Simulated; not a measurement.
Cm V, configuration [Rn] 5f6. Calculated with a radial shooting solver on a logarithmic mesh with Libxc functionals: scalar-relativistic Kohn-Sham, PBE, spin-unpolarised, spherical densities, point nucleus.

Unscreened Slater integrals over Kohn-Sham orbitals (eV).

integral    value
F0(5f,5f)  21.541
F2(5f,5f)  10.792
F4(5f,5f)  7.0662
F6(5f,5f)  5.1935
F0(5f,6p)  17.211
F2(5f,6p)  7.7002
G2(5f,6p)  4.9655
G4(5f,6p)  3.7106
F0(5f,6s)  19.618
G3(5f,6s)  6.1762
F0(5f,5d)  24.902
F2(5f,5d)  11.959
F4(5f,5d)  7.7452
G1(5f,5d)  14.295
G3(5f,5d)  8.8529
G5(5f,5d)  6.3263
F0(6p,6p)  15.266
F2(6p,6p)  8.4069
F0(6p,6s)  16.580
G1(6p,6s)  10.346
F0(6p,5d)  18.540
F2(6p,5d)  6.2651
G1(6p,5d)  1.8117
G3(6p,5d)  1.7482
F0(6s,6s)  18.511
F0(6s,5d)  21.733
G2(6s,5d)  3.7604
F0(5d,5d)  30.486
F2(5d,5d)  16.151
F4(5d,5d)  11.022

Derived for the open shells (J is the average intra-shell exchange parameter used in DFT+U). 5f: F4/F2 = 0.655, F6/F2 = 0.481, J = (286 F2 + 195 F4 + 250 F6)/6435 = 0.8955 eV.

Run time: the calculation behind this took 0.24 s of wall time on one thread (processor not recorded).
